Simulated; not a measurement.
Pr(CH2SiH3)3 (C₃H₁₅PrSi₃). The state is a triplet with charge 0. Geometry r2SCAN-D4/def2-SVP.

```xyz
22

Pr    0.152    0.022    0.300
C    -1.840   -1.417    0.446
Si   -1.701   -1.631    2.261
H    -2.695   -0.782    0.143
H    -1.872   -2.364   -0.119
H    -0.532   -0.675    2.642
H    -2.798   -1.163    3.162
H    -1.201   -2.964    2.712
C    -0.496    2.218   -0.496
Si   -1.369    2.248   -2.135
H    -1.117    2.719    0.276
H     0.459    2.781   -0.570
H    -0.602    1.425   -3.135
H    -2.726    1.618   -2.014
H    -1.570    3.594   -2.769
C     2.086   -0.784   -0.994
Si    3.202   -0.805    0.460
H     1.995   -1.759   -1.504
H     2.349   -0.008   -1.738
H     4.413    0.069    0.478
H     2.329   -0.186    1.590
H     3.535   -2.154    1.003
```

In the def2 sets Pr takes a core potential; there is no spin–orbit coupling. With an open 4f shell the SCF may have ended on a state above the lowest.

Question: Estimate the α-spin orbital energies around the gap (eV) with PBE-D4/def2-TZVP, revPBE-D4/def2-TZVP, r2SCANh-D4/def2-TZVP, PBE0-D4/def2-SVP, PBE0-D4/def2-TZVP.

Answer: 
```tsv
orbital	PBE-D4/def2-TZVP	revPBE-D4/def2-TZVP	r2SCANh-D4/def2-TZVP	PBE0-D4/def2-SVP	PBE0-D4/def2-TZVP
HOMO−9	-8.28	-8.25	-9.12	-9.60	-9.64
HOMO−8	-8.14	-8.10	-8.94	-9.45	-9.46
HOMO−7	-8.02	-7.98	-8.81	-9.31	-9.32
HOMO−6	-7.69	-7.67	-8.49	-8.94	-8.98
HOMO−5	-7.55	-7.51	-8.31	-8.79	-8.80
HOMO−4	-5.64	-5.58	-6.41	-7.78	-7.85
HOMO−3	-5.52	-5.46	-6.30	-7.75	-7.83
HOMO−2	-5.44	-5.38	-6.24	-6.69	-6.72
HOMO−1	-4.57	-4.55	-6.10	-6.57	-6.61
HOMO	-4.53	-4.51	-6.02	-6.55	-6.58
LUMO	-3.91	-3.83	-2.76	-1.62	-1.71
LUMO+1	-3.76	-3.67	-2.39	-1.36	-1.46
LUMO+2	-3.62	-3.52	-2.30	-1.32	-1.38
LUMO+3	-3.19	-3.06	-1.62	-1.20	-1.32
LUMO+4	-3.08	-2.94	-1.25	-0.65	-0.74
LUMO+5	-2.04	-1.88	-1.11	-0.55	-0.67
β HOMO	-5.40	-5.35	-6.06	-6.52	-6.55
β LUMO	-2.77	-2.68	-1.39	-1.17	-1.23
```

Wall-clock times with 22 atoms in the input: revPBE-D4/def2-TZVP single point, 2.8 min; PBE-D4/def2-TZVP single point, 2.8 min; PBE0-D4/def2-SVP single point, 3.4 min; r2SCANh-D4/def2-TZVP single point, 7.4 min; PBE0-D4/def2-TZVP single point, 7.7 min. They ran on 4 threads of Intel Xeon at 2.5 GHz. Launch command: `dft run in.yaml --threads 4 --pin off --events-out ev --progress --plain --max-ram 6963MiB`. Each time covers all that its run computed. The hosts were shared, so the times are rough. The program was a development build.
